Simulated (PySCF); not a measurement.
Predicted microwave data (PySCF 2.14.0, PBE0-D3(BJ)/def2-SVP geometry optimisation, gas phase) for one isomer of C4H12BN:

* Rotational constants: A = 3621, B = 2740, C = 1802 MHz
* Dipole components: |μa| = 0.46 D, |μb| = 1.43 D, |μc| = 0.48 D
* Inertial defect: -43.62 u·Å²
* κ: 0.03

Question: Which candidate fits, each taken in the one conformer that was computed?
A. `[CH3:1][NH:2][BH:3][CH:4]([CH3:5])[CH3:6]` with C1–N2–B3–C4 180°, N2–B3–C4–C5 1°
B. `[CH3:1][CH2:2][B:3]([NH2:4])[CH2:5][CH3:6]` with C1–C2–B3–N4 85°, C2–B3–C5–C6 45°
C. `[CH2:1]=[C:2]([CH3:3])[B@@H-:4]([CH3:5])[NH3+:6]` with C1–C2–B4–C5 -112°
D. `[BH3-:1][NH2+:2][CH2:3][CH2:4][CH:5]=[CH2:6]` with B1–N2–C3–C4 74°, N2–C3–C4–C5 62°, C3–C4–C5–C6 -103°
E. `CB(C)N(C)C`
F. `CC(C)(C)BN`

Answer: B. It is CCB(N)CC, an asymmetric top, point group C1. The candidates at the same level (rigid rotor, commonest isotopes):

| SMILES | A (MHz) | B (MHz) | C (MHz) | μa (D) | μb (D) | μc (D) | Δ (u·Å²) | point group | rotor |
| --- | --- | --- | --- | --- | --- | --- | --- | --- | --- |
| CB(C)N(C)C | 4184 | 3021 | 1835 | 1.31 | 0.00 | 0.01 | -12.66 | near C2v | asymmetric top |
| [BH3-][NH2+]CCC=C | 5081 | 2287 | 1883 | 3.04 | 3.09 | 3.31 | -52.10 | C1 | asymmetric top |
| CNBC(C)C | 6722 | 1779 | 1523 | 1.20 | 1.11 | 0.48 | -27.47 | C1 | near-prolate asymmetric top |
| CCB(N)CC | 3621 | 2740 | 1802 | 0.46 | 1.43 | 0.48 | -43.62 | C1 | asymmetric top |
| C=C(C)[B@@H-](C)[NH3+] | 4215 | 2684 | 1875 | 3.34 | 3.11 | 0.20 | -38.63 | C1 | asymmetric top |
| CC(C)(C)BN | 4387 | 2496 | 2439 | 1.55 | 0.97 | 0.00 | -110.41 | Cs | near-prolate asymmetric top |

`CB(C)N(C)C` has A 16 % too high; `[BH3-][NH2+]CCC=C` has A 40 % too high; `C=C(C)[B@@H-](C)[NH3+]` has A 16 % too high; `CNBC(C)C` has A 86 % too high; `CC(C)(C)BN` has C 35 % too high. No structure here is proved a minimum.

Time and hardware: 6 timed runs behind this (PBE0-D3(BJ)/def2-SVP geometry optimisation; inputs of 18 atoms) took 22 s to 1.7 min of wall time each (median 41 s), on one thread of Arm Neoverse V1 (where recorded). Some hosts were shared with other jobs.
